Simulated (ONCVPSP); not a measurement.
Cutoff test, lithium, ONCV

lithium (Li), optimised norm-conserving Vanderbilt (ONCV), made with ONCVPSP 4.0.1 (PBE, scalar-relativistic). Core [He], reference 2s1. Waves: 2s: rc 2.85 bohr, ncon 4, nbas 7, qcut 1.9 1/bohr, 3 projectors, debl 2.2 Ha; p scattering state at 0.03 Ha: rc 2.20 bohr, ncon 4, nbas 9, qcut 3.9 1/bohr, 2 projectors, debl 3 Ha. Local part: polynomial inside 1.45 bohr (lpopt 5, dvloc0 0 Ha). Core correction: Teter function, fcfact 5, rcfact 1.4.

Task: For each optimised wave give the share of its norm inside rc, the residual kinetic energy above qcut (Ha) and the cutoffs (Ha) for errors of 10, 1, 0.1 and 0.01 mHa per electron.

Result:

| wave | norm inside rc | residual KE | 10 mHa | 1 mHa | 0.1 mHa | 0.01 mHa |
| --- | --- | --- | --- | --- | --- | --- |
| 2s | 0.290 | 9.1e-04 | 0.3 | 1.8 | 10.1 | 14.1 |
| s projector 2 | 0.202 | 2.6e-01 | 5.2 | 16.8 | 20.9 | 23.9 |
| s projector 3 | 0.167 | 1.2e+00 | 8.7 | 12.2 | 21.4 | 30.3 |
| p projector 1 | 0.244 | 7.1e-05 | 2.3 | 5.0 | 7.3 | 34.3 |
| p projector 2 | 0.182 | 9.1e-03 | 7.6 | 25.9 | 67.6 | 76.6 |

The occupied waves need 1.8 Ha and 10 Ha for 1 and 0.1 mHa. The cutoffs count occupied waves only; projector 2 of the p channel, the hardest unoccupied one, needs 26 Ha at the loose tolerance.

Cost: the ONCVPSP run behind this took 2.5 s (wall time) on one thread (processor not recorded).
